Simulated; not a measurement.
Bonds to the group Y in football cage [(HSn)11(YSn)O14(OH)6]2+, six-coordinate site. Isolated molecules, 0 K electronic values unless said otherwise. Each species was relaxed from one start; no search for lower structures was made at this level. In the def2 sets, heavy atoms carry core potentials. Strings in code marks are SMILES.

A: Y = n-butyl (football cage [(HSn)11(n-butylSn)O14(OH)6]2+, six-coordinate site)
B: Y = tert-butyl (football cage [(HSn)11(tert-butylSn)O14(OH)6]2+, six-coordinate site)
C: Y = vinyl (football cage [(HSn)11(vinylSn)O14(OH)6]2+, six-coordinate site)
D: Y = benzyl (football cage [(HSn)11(benzylSn)O14(OH)6]2+, six-coordinate site)
E: Y = methyl (football cage [(HSn)11(methylSn)O14(OH)6]2+, six-coordinate site)
F: Y = allyl

Q: Order them by HOMO (lowest first) at the level PBE0-D3(BJ)/def2-SVP // PBE-D3(BJ)/def2-SVP run with an electronic-structure code.

A: E (-13.21 eV), C (-12.86 eV), A (-12.56 eV), B (-12.20 eV), F (-11.71 eV), D (-11.27 eV)
